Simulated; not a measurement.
Program: an electronic-structure code. Geometries: PBE0-D4/def2-TZVP. ΔE: electronic, gas phase. CBS: MP2 limit from def2 TZ/QZ plus the TZ coupled-cluster correction, frozen cores. Functionals use def2-TZVPP. def2 core potentials past Kr. For Sn outer-core shells are correlated without core-valence functions, which leaves a few kJ/mol of doubt a bond. One conformer a species, not always the lowest.

Consider the redistribution: `[CH3][SnH]([OH])[F]` + `CN(C)[Si]N` → `[CH3][SnH]([NH2])[F]` + `CN(C)[Si]O`.

`[CH3][SnH]([OH])[F]`:

```xyz
9

C    -0.989    0.521   -0.816
Sn    0.766    0.140    0.310
O     1.092   -1.773    0.541
F     0.350    0.779    2.081
H    -1.143    1.596   -0.906
H    -0.898    0.080   -1.808
H    -1.840    0.079   -0.297
H     2.264    0.807   -0.128
H     0.398   -2.229    1.024
```

`CN(C)[Si]N`:

Z-matrix (Å, degrees):
```
C
N 1 1.440
H 1 1.098 2 110.7
H 1 1.098 2 111.7 3 119.6
H 1 1.090 2 111.6 3 -119.3
C 2 1.445 1 112.4 3 -52.6
Si 2 1.725 1 130.1 3 128.5
H 6 1.098 2 111.5 1 -60.7
H 6 1.093 2 110.0 1 179.5
H 6 1.098 2 111.3 1 59.6
N 7 1.718 2 102.8 1 2.9
H 11 1.007 7 118.5 2 -178.1
H 11 1.008 7 129.8 2 4.5
```

`[CH3][SnH]([NH2])[F]`:

Cartesian coordinates in Å:
```
C 0.801 -1.169 -0.755
Sn 0.065 0.735 -0.180
N -1.252 0.606 1.320
F 1.610 1.605 0.584
H 1.073 -1.727 0.141
H 0.044 -1.723 -1.311
H 1.687 -1.042 -1.376
H -0.463 1.845 -1.361
H -1.487 -0.313 1.663
H -2.077 1.182 1.276
```

`CN(C)[Si]O`:

Z-matrix (Å, degrees):
```
C
N 1 1.440
H 1 1.097 2 111.2
H 1 1.092 2 111.8 3 -119.9
H 1 1.097 2 111.3 3 119.9
C 2 1.447 1 112.5 3 -59.2
Si 2 1.727 1 130.3 3 120.8
H 6 1.094 2 109.9 1 180.0
H 6 1.097 2 111.4 1 -60.3
H 6 1.097 2 111.4 1 60.2
O 7 1.655 2 104.7 1 0.4
H 11 0.960 7 122.8 2 0.7
```

| species | r2SCAN energy (Eh) |
| --- | --- |
| `[CH3][SnH]([OH])[F]` | -430.60738 |
| `CN(C)[Si]N` | -479.98944 |
| `[CH3][SnH]([NH2])[F]` | -410.71998 |
| `CN(C)[Si]O` | -499.87897 |

(1) Work out ΔE.

Largest T1 diagnostic among the species: 0.013.

Answers

(1) ΔE = (-410.71998) + (-499.87897) − (-430.60738) − (-479.98944) = -0.00213 Eh = -1.3 kcal/mol. CCSD(T)/CBS gives -2.0 kcal/mol.

Leaving LDA and LC-ωPBE aside and taking each functional with its dispersion term where it has one, the values, not all of them listed here, spread over 1.6 kcal/mol, from ωB97M-V to revPBE-D4. At CCSD(T), def2-SVP lies +1.2 kcal/mol from the extrapolated value and def2-TZVPP −0.5 kcal/mol.

Wall-clock times of runs on species here (9 to 13 atoms): revPBE-D4/def2-TZVPP single point (4 runs), 1.2 to 2.6 s each; PBE0-D4/def2-TZVPP single point (4 runs), 1.6 to 4 s each; CCSD(T)/def2-SVP single point (4 runs), 2.6 to 9 s each; B97M-V/def2-TZVPP single point (4 runs), 3.8 to 13 s each; PBE0-D4/def2-TZVP relaxation (4 runs), 13 to 41 s each; PBE0-D4/def2-TZVP vibrational analysis (4 runs), 81 s to 3.4 min each. They ran on 4 threads of Arm Neoverse V1 or Intel Xeon 6975P-C (where recorded). Some hosts were shared with other jobs. The program was a development build.
